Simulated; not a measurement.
A basis-limit estimate, worked out

An elementary step of C$_{2}$H$_{7}$BOS, closed shell (C₂H₇BOS ([CH3][O][B]([CH3])[SH]) → C₂H₅BO ([CH3][B]1[CH2][O]1) + H₂S; bonds formed: B1–C4, S2–H5; bonds broken: B1–S2, C4–H5). “Start” is the structure reached by relaxing down from the saddle towards the reactants; PBE0-D4/def2-TZVP structures. The saddle:

```csv
atom,x (Å),y (Å),z (Å)
B1,-0.1492,0.0084,-0.2551
S2,1.8172,-0.5370,-0.8590
O3,-0.5196,1.2889,-0.6374
C4,0.0045,1.2905,0.6998
H5,1.2107,0.1269,0.3906
C6,-0.9853,-1.3053,-0.0989
H7,2.1115,0.6770,-1.3544
H8,-0.7432,1.4009,1.4847
H9,0.8683,1.9446,0.8207
H10,-1.2349,-1.7241,-1.0779
H11,-0.4568,-2.0788,0.4644
H12,-1.9230,-1.0921,0.4226
```

Program: an electronic-structure code. Basis: def2-TZVPP and def2-QZVPP. Cores are frozen in the correlated methods.

Energies in eV:

| quantity | saddle | start |
| --- | --- | --- |
| Hartree–Fock, triple zeta (X = 3) | -15698.48375 | -15702.52645 |
| Hartree–Fock, quadruple zeta (X = 4) | -15699.01754 | -15703.06228 |
| MP2 correlation, X = 3 | -24.56129 | -23.53474 |
| MP2 correlation, X = 4 | -26.28114 | -25.25534 |
| CCSD(T) correlation, X = 3 | -26.81467 | -25.91580 |

(1) Work out the barrier at the basis limit: extrapolate Hartree–Fock as E(X) = E∞ + A exp(−7.88 √X) and the MP2 correlation as E(X) = E∞ + B X^−2.97 (the exponents that Neese and Valeev fitted for def2-TZVPP and QZVPP), then add CCSD(T) − MP2 in triple zeta.

The T1 diagnostic stays at or below 0.014.

Answers

(1) Each step is linear, so take the differences first (saddle − start): Hartree–Fock 4.04270 (X = 3) and 4.04474 (X = 4); MP2 correlation -1.02655 and -1.02580; CCSD(T) correlation -0.89887.
Two points give E∞ = E(4) + w [E(4) − E(3)], with w = 1/(exp(7.88 (2 − √3)) − 1) = 0.1377 for Hartree–Fock and w = 1/((4/3)^2.97 − 1) = 0.7407 for the correlation.
Hartree–Fock: 4.04474 + 0.1377 × 0.00204 = 4.0450 eV.
MP2 correlation: -1.02580 + 0.7407 × 0.00075 = -1.0252 eV.
CCSD(T) − MP2: -0.89887 − (-1.02655) = 0.1277 eV.
Sum: 4.0450 + (-1.0252) + 0.1277 = 3.1475 eV, or 72.58 kcal/mol. Plain CCSD(T) in triple zeta gives 3.1438 eV, so the larger basis shifts the result by 0.0037 eV.

Labels in which every atom is bracketed show which atoms are joined, not bond orders.

For scale, one of the runs: CCSD(T)/def2-TZVPP, 264 basis functions, launched by `dft run in.yaml --threads 8 --pin off --events-out ev --progress --plain --max-ram 19148MiB`. Hardware: 8 CPU threads of an Arm Neoverse V1, shared host. Wall time 92 s; peak host memory 6.6 GiB.
